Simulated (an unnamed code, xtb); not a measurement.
One start, two levels: [MoF5]+ (intended: SMILES [F][Mo+]([F])([F])([F])[F]), all coordinates scaled by 0.88.

```xyz
6

Mo    -0.0002     0.0001    -0.0003
F      0.8114     1.2389    -0.1911
F     -0.8104    -1.2394     0.1913
F     -1.0742     0.8115     0.7022
F     -0.0583    -0.1940    -1.5047
F      1.1316    -0.6171     0.8027
```
Charge +1, spin multiplicity 1.

With GFN2-xTB as run in xtb the first stationary point (minimum) lies 4.78 eV below the start; the intended bonds are there; point group D3h.

Q: What does PBE0/def2-TZVP with def2 ECPs, restricted in the unnamed code give from the same start?

A: The same connectivity: the first stationary point (minimum) lies 13.43 eV below the start; the intended bonds are there; point group D3h.
Bonds (Å): Mo1–F2 1.786, Mo1–F3 1.786, Mo1–F4 1.755, Mo1–F5 1.755, Mo1–F6 1.755; angles (°): F2–Mo1–F3 180.0, F2–Mo1–F4 90.0, F2–Mo1–F5 90.0, F2–Mo1–F6 90.0, F3–Mo1–F4 90.0, F3–Mo1–F5 90.0, F3–Mo1–F6 90.0, F4–Mo1–F5 120.0, F4–Mo1–F6 120.0, F5–Mo1–F6 120.0.  Bonds are judged by distance (1.2 times the sum of covalent radii, 1.32 for bridging hydrogen, 1.5 where pieces are held stiffly; atoms across a flat four-ring of two O, N, S or halogen bridges, and doubly bridged s-block atoms, are not joined).
